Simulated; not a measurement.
Total energies of cis-WO2(acac)2 (C10H14O6W) from the program at PBE0-D4/def2-TZVP, gas phase (1 Eh = 27.2114 eV = 2625.5 kJ/mol). The reference geometry is relaxed at PBE-D4/def2-SVP.

```xyz
31

W     1.644   -1.038    0.104
O     2.073   -2.222    1.292
O     2.998   -0.977   -0.973
O    -0.283   -0.629    1.165
C    -0.637    0.308    1.947
C    -2.055    0.260    2.462
C     0.234    1.360    2.352
C     1.567    1.457    1.944
C     2.460    2.565    2.425
O     2.153    0.624    1.133
H    -2.322    1.138    3.078
H    -2.751    0.178    1.603
H    -2.187   -0.662    3.064
H    -0.152    2.129    3.034
H     1.943    3.256    3.117
H     2.844    3.131    1.551
H     3.345    2.127    2.931
O     0.458   -2.272   -0.967
C    -0.467   -2.151   -1.876
C    -1.038   -3.461   -2.339
C    -0.912   -0.933   -2.395
C    -0.375    0.330   -2.009
C    -0.891    1.597   -2.645
O     0.546    0.460   -1.144
H    -1.817   -3.333   -3.113
H    -0.220   -4.096   -2.736
H    -1.462   -4.002   -1.468
H    -1.706   -0.956   -3.153
H    -1.743    1.424   -3.327
H    -0.064    2.077   -3.209
H    -1.186    2.310   -1.849
```

```json
{"state": "charge 0 singlet", "geometry": "reference", "energy (Eh)": "-907.57568"}
{"state": "charge 1 doublet", "geometry": "reference", "energy (Eh)": "-907.25901"}
{"state": "charge -1 doublet", "geometry": "reference", "energy (Eh)": "-907.60551"}
```

In the def2 sets W takes a core potential; there is no spin–orbit coupling. Single mean-field runs in def2-TZVP are fitted with def2-universal-jkfit.

Question: Work out the vertical ionisation energy to the doublet.

Answer: E(charge 1 doublet) − E(charge 0 singlet) = -907.25901 − (-907.57568) = 0.31667 Eh = 8.62 eV. For comparison, −ε of the highest occupied level is 7.18 eV at this level, 1.44 eV less.

Question: Work out the vertical electron affinity, to the doublet.

Answer: E(charge 0 singlet) − E(charge -1 doublet) = -907.57568 − (-907.60551) = 0.02983 Eh = 0.81 eV. The basis lacks diffuse functions, which makes affinities too small.

Question: Give the fundamental gap IE − EA, the Mulliken electronegativity (IE + EA)/2 and the hardness (IE − EA)/2.

Answer: From the values in Eh: IE − EA = 0.31667 − 0.02983 = 0.28684 Eh = 7.81 eV; (IE + EA)/2 = 4.71 eV; (IE − EA)/2 = 3.90 eV. The HOMO–LUMO gap of the same run is 5.09 eV, 2.72 eV smaller than the fundamental gap.

At PBE0-D4/def2-TZVP the highest occupied level of the charge -1 doublet lies above zero (up to 0.56 eV). By energy differences its removal costs 0.81 eV (vertical, to the charge 0 singlet, at PBE0-D4/def2-TZVP); self-interaction error and the lack of diffuse functions both raise the level.

Time and hardware: 3 timed runs behind this (PBE0-D4/def2-TZVP single point; inputs of 31 atoms) took 11 to 15 s of wall time each, on one NVIDIA H100 GPU, with 2 threads of AMD EPYC 7R13. Launch command: `dft run in.yaml --threads 2 --pin off --events-out ev --progress --plain --max-ram 32768MiB --backend cuda --devices 0, --max-vram 18GiB`. The hosts and some GPUs were shared, and the program was a development build.
